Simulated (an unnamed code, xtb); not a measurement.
PBE against CCSD(T) for [silene]+, multiplicity 2. Each level is taken at its own relaxed geometries (xtb for GFN1-xTB, GFN2-xTB; the unnamed code for the rest; where no basis is named, def2-TZVP; correlated levels with the program's default frozen cores; DFT functionals carry a dispersion term only where D3 is named).

The structure compared is the lowest at CCSD(T) among those that both levels reach and that pass the checks made (modes over 15 cm⁻¹, clear bonding, no singlet with degenerate open orbitals and, where defined, T1 under 0.022 for singlets or 0.03 for open shells and <S²> within 0.1 of the pure value). Its geometry at PBE:

```xyz
6

C     -0.9518    -0.0418    -0.0354
Si     0.8527     0.0374     0.0318
H     -1.5686     0.8613    -0.0904
H     -1.4896    -0.9954    -0.0235
H      1.6334    -1.2189     0.1052
H      1.5239     1.3573     0.0124
```
Charge +1, spin multiplicity 2.

| quantity | GFN1-xTB | GFN2-xTB | HF/6-31G* | PBE | r2SCAN | MP2 | CCSD(T) |
|---|---|---|---|---|---|---|---|
| mean C–H bond (Å) | 1.093 | 1.086 | 1.077 | 1.095 | 1.087 | 1.085 | ___ |
| mean C–Si bond (Å) | 1.815 | 1.828 | 1.793 | 1.808 | 1.795 | 1.791 | ___ |
| mean Si–H bond (Å) | 1.452 | 1.455 | 1.454 | 1.481 | 1.469 | 1.461 | ___ |
| highest mode (cm⁻¹) | 3015 | 3024 | 3434 | 3161 | 3231 | 3283 | ___ |
| harmonic zero-point energy (kcal/mol) | 22.21 | 23.03 | 26.78 | 24.05 | 24.72 | 25.45 | ___ |

Q: Estimate the withheld CCSD(T) values from the levels shown.

A: 
- mean C–H bond (Å), CCSD(T): 1.089
- mean C–Si bond (Å), CCSD(T): 1.797
- mean Si–H bond (Å), CCSD(T): 1.465
- highest mode (cm⁻¹), CCSD(T): 3230
- harmonic zero-point energy (kcal/mol), CCSD(T): 25.02

PBE − CCSD(T): mean C–H bond (Å) +0.006; mean C–Si bond (Å) +0.010; mean Si–H bond (Å) +0.015; highest mode (cm⁻¹) -68; harmonic zero-point energy (kcal/mol) -0.97.

The ab initio and DFT runs are unrestricted. CCSD(T) started from a stationary point reached with frozen-core MP2/def2-TZVP. Only some starts were tried; other isomers or loose complexes may lie lower. Modes are matched by rank, not by symmetry. 

CCSD(T) is a level with limits of its own, so these are differences from it and not errors. Differences are taken before rounding.
Like structures have the same bonds, angles within 12° and torsions within 30°; open shells and d-metal species must also agree within 0.045 Å and 12 % in the top mode, and such a diatomic may not be both longer by over 0.015 Å and stiffer by over 3 % at one level, to screen out the grossest mismatches of electronic state.
GFN1-xTB, GFN2-xTB: This xTB method has no spin polarisation; the multiplicity only sets the occupations.
Bonds are judged by distance (1.2 times the sum of covalent radii, 1.32 for bridging hydrogen, 1.5 where pieces are held stiffly; atoms across a flat four-ring of two O, N, S or halogen bridges, and doubly bridged s-block atoms, are not joined).
